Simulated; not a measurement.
Gas-phase electronic energies from the program, PBE0-D4/def2-TZVP geometries. CCSD(T)/CBS adds triple-zeta CCSD(T) − MP2 to the extrapolated MP2 energy (def2 sets, frozen cores). Functionals use def2-TZVPP. Each species was taken in one conformer, which may not be the lowest.

Reaction (ligand exchange at the Si–C bond): `N[SiH2]C[SiH](N)Cl` + `NCN` → `NCN[SiH2]N` + `C[SiH](N)Cl`

`N[SiH2]C[SiH](N)Cl`:

```xyz
15

N     0.692   -0.894   -1.478
Si   -0.097   -1.656   -0.134
C    -0.855   -0.371    1.002
Si   -0.011    1.277    0.940
N    -0.310    2.006   -0.566
Cl    2.016    0.894    1.308
H     1.608   -0.499   -1.315
H     0.686   -1.395   -2.354
H    -1.153   -2.517   -0.730
H     0.809   -2.515    0.678
H    -1.903   -0.209    0.729
H    -0.829   -0.754    2.027
H    -0.405    2.225    2.007
H    -0.082    2.973   -0.727
H    -0.167    1.434   -1.387
```

`NCN`:

Cartesian coordinates in Å:
```
N -1.278 -0.198 0.352
C -0.093 -0.204 -0.464
N 1.125 0.123 0.269
H -1.106 -0.727 1.200
H -1.519 0.744 0.633
H -0.285 0.461 -1.318
H 0.042 -1.211 -0.872
H 1.948 -0.101 -0.278
H 1.165 1.114 0.478
```

`NCN[SiH2]N`:

Z-matrix (Å, degrees):
```
C
N 1 1.434
N 1 1.450 2 109.9
H 1 1.099 2 112.5 3 -119.0
H 1 1.103 2 107.0 3 124.4
Si 2 1.715 1 125.7 3 -138.0
H 2 1.009 1 112.8 3 53.2
H 3 1.013 1 110.1 2 65.5
H 3 1.013 1 111.1 2 -174.6
N 6 1.717 2 120.9 1 -72.1
H 6 1.484 2 104.1 1 167.5
H 6 1.487 2 106.9 1 46.1
H 10 1.007 6 121.9 2 -66.9
H 10 1.007 6 120.8 2 83.7
```

`C[SiH](N)Cl`:

Z-matrix (Å, degrees):
```
C
Si 1 1.853
H 1 1.092 2 110.6
H 1 1.092 2 110.4 3 120.5
H 1 1.093 2 110.6 3 -119.3
N 2 1.706 1 110.0 3 179.0
Cl 2 2.081 1 106.9 3 55.1
H 2 1.480 1 113.9 3 -60.4
H 6 1.008 2 119.7 1 169.1
H 6 1.008 2 120.0 1 -47.8
```

```json
{"level": "r2SCAN-D4", "ΔE (kcal/mol)": "-10.5", "difference from CCSD(T)/CBS": "0.2"}
{"level": "ωB97M-V", "ΔE (kcal/mol)": "-10.2", "difference from CCSD(T)/CBS": "0.5"}
{"level": "B2PLYP", "ΔE (kcal/mol)": "-12.5", "difference from CCSD(T)/CBS": "-1.8"}
{"level": "r2SCAN", "ΔE (kcal/mol)": "-10.9", "difference from CCSD(T)/CBS": "-0.2"}
{"level": "HF/def2-TZVPP", "ΔE (kcal/mol)": "-15.2", "difference from CCSD(T)/CBS": "-4.5"}
{"level": "CCSD/def2-TZVPP", "ΔE (kcal/mol)": "-11.2", "difference from CCSD(T)/CBS": "-0.5"}
{"level": "CCSD(T)/def2-TZVPP", "ΔE (kcal/mol)": "-10.5", "difference from CCSD(T)/CBS": "0.2"}
{"level": "HF/CBS(def2)", "ΔE (kcal/mol)": "-15.6", "difference from CCSD(T)/CBS": "-4.9"}
{"level": "MP2/CBS(def2)", "ΔE (kcal/mol)": "-10.9", "difference from CCSD(T)/CBS": "-0.2"}
{"level": "CCSD/CBS(def2)", "ΔE (kcal/mol)": "-11.4", "difference from CCSD(T)/CBS": "-0.7"}
{"level": "CCSD(T)/CBS", "ΔE (kcal/mol)": "-10.7", "difference from CCSD(T)/CBS": "0"}
```

Largest T1 diagnostic among the species: 0.010.

The D4 term adds +2.8 kcal/mol with B3LYP and +1.6 kcal/mol with PBE0; it sums over pairs of atoms, weighted by their polarisabilities, and B3LYP, whose exchange is more repulsive, gets the larger term. In def2-TZVPP, CCSD(T) changes the Hartree–Fock value by +4.7 kcal/mol (the triples alone add +0.7 kcal/mol) and MP2 changes it by +4.5 kcal/mol.

B3LYP here is the variant with VWN-RPA as its local correlation; programs differ in this.

CCSD(T)/CBS has its own doubt, a few kJ/mol and more with outer-core shells, so smaller differences from it don't rank the levels.

Wall-clock times of runs on species here (9 to 15 atoms): PBE0-D4/def2-TZVPP single point (4 runs), 1.9 to 5 s each on 2 to 4 threads, plus one NVIDIA H100 GPU for one of the runs; r2SCAN-D4/def2-TZVPP single point (4 runs), 3.6 to 7 s each on 2 to 4 threads, plus one NVIDIA H100 GPU for one of the runs; B97M-V/def2-TZVPP single point (2 runs), 7.5 to 8 s each on 2 threads; CCSD(T)/def2-TZVPP single point (4 runs), 6 s to 4.5 min each on 2 to 4 threads, plus one NVIDIA H100 GPU for 2 of the runs; PBE0-D4/def2-TZVP relaxation (4 runs), 14 to 58 s each on 2 to 4 threads, plus one NVIDIA H100 GPU for 2 of the runs; PBE0-D4/def2-TZVP vibrational analysis (2 runs), 65 to 95 s each on 2 threads, plus one NVIDIA H100 GPU for one of the runs. They ran on various AMD EPYC and Arm Neoverse processors. The hosts and some GPUs were shared, and the program was a development build.
